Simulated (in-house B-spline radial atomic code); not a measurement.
Inner levels of francium as electrons are removed. A shift is the extra binding of the orbital against the neutral atom ([Rn] 7s1). Computed with an all-electron radial atomic-structure program (B-spline basis): non-relativistic Hartree-Fock, average of the configuration, point nuclei.

This level leaves out relativity, spin-orbit splitting included, which matters for heavy ions.

| ion | configuration | shift of 5d (eV) | shift of 3p (eV) | shift of 4s (eV) | radius of 5d (bohr) | radius of 3p (bohr) | radius of 4s (bohr) | Σ<r²> (bohr²) | change of density at nucleus (bohr⁻³) |
| --- | --- | --- | --- | --- | --- | --- | --- | --- | --- |
| Fr | [Rn] 7s1 | 0 | 0 | 0 | 1.0209 | 0.17327 | 0.39219 | 120 | - |
| Fr+ | [Xe] 4f14 5d10 6s2 6p6 | ? | ? | ? | ? | ? | ? | ? | ? |
| Fr2+ | [Xe] 4f14 5d10 6s2 6p5 | 15.061 | 15.254 | 15.227 | 1.019 | 0.17327 | 0.39218 | 61.254 | 3.405 |
| Fr3+ | [Xe] 4f14 5d10 6s2 6p4 | ? | ? | ? | ? | ? | ? | ? | ? |
| Fr4+ | [Xe] 4f14 5d10 6s2 6p3 | 38.35 | 39.169 | 39.054 | 1.0138 | 0.17327 | 0.39215 | 47.268 | 17.626 |
| Fr5+ | [Xe] 4f14 5d10 6s2 6p2 | 50.985 | 52.263 | 52.077 | 1.0105 | 0.17327 | 0.39213 | 41.471 | 25.578 |
| Fr6+ | [Xe] 4f14 5d10 6s2 6p1 | 64.208 | 66.048 | 65.773 | 1.0069 | 0.17327 | 0.39211 | 36.252 | 34.063 |

**Question.** Fill in the row of Fr+.

**Answer.** shift of 5d (eV): 4.5599; shift of 3p (eV): 4.5737; shift of 4s (eV): 4.5673; radius of 5d (bohr): 1.0208; radius of 3p (bohr): 0.17327; radius of 4s (bohr): 0.39219; Σ<r²> (bohr²): 70.014; change of density at nucleus (bohr⁻³): -2.791.

**Question.** Fill in the row of Fr3+.

**Answer.** shift of 5d (eV): 26.354; shift of 3p (eV): 26.813; shift of 4s (eV): 26.75; radius of 5d (bohr): 1.0166; radius of 3p (bohr): 0.17327; radius of 4s (bohr): 0.39217; Σ<r²> (bohr²): 53.789; change of density at nucleus (bohr⁻³): 10.231.

Cost: 7 timed runs behind this took 0.1 to 0.2 s of wall time each (median 0.11 s), on one thread (processor not recorded).
